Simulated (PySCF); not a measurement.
Computed magnetic data of one metal complex (SC-NEVPT2 in the d shell, PySCF, with spin-orbit coupling):

```csv
T / K,χT / cm³ K mol⁻¹,μeff / μB
2,1.545,3.52
5,1.718,3.71
10,1.759,3.75
20,1.773,3.77
30,1.778,3.77
50,1.785,3.78
75,1.792,3.79
100,1.798,3.79
150,1.811,3.81
200,1.823,3.82
250,1.836,3.83
300,1.848,3.84
```

Powder magnetisation at 2 K: 0.67 μB at 0.5 T, 1.24 μB at 1 T, 1.98 μB at 2 T, 2.36 μB at 3 T, 2.69 μB at 5 T, 2.81 μB at 7 T.

**Question.** Which of these complexes, all computed at model or optimised geometries, gave the data?
A. [VF5]3- (d3, trigonal bipyramidal)
B. [VCl6]4- (d3, octahedral)
C. [Co(H2O)5]2+ (d7, trigonal bipyramidal)
D. [V(NCH)2]2+ (d3, linear)

**Answer.** A. [VF5]3- (d3, trigonal bipyramidal) has NEVPT2: 2S+1 = 4, 3.84 μB at 300 K, 3.75 μB at 10 K, 2.81 μB at 7 T. The others: [V(NCH)2]2+ (d3, linear) has NEVPT2: 2S+1 = 4, 3.66 μB at 300 K, 1.30 μB at 10 K, 0.53 μB at 7 T; [VCl6]4- (d3, octahedral) has NEVPT2: 2S+1 = 4, 3.85 μB at 300 K, 3.77 μB at 10 K, 2.90 μB at 7 T; [Co(H2O)5]2+ (d7, trigonal bipyramidal) has NEVPT2: 2S+1 = 4, 4.47 μB at 300 K, 3.75 μB at 10 K, 2.24 μB at 7 T.

Timing: 4 timed runs behind this (inputs of 6 to 16 atoms) needed 7.2 to 26 s of wall time each, on one thread of various AMD EPYC, Arm Neoverse and Intel Xeon processors. The hosts were shared with other jobs.
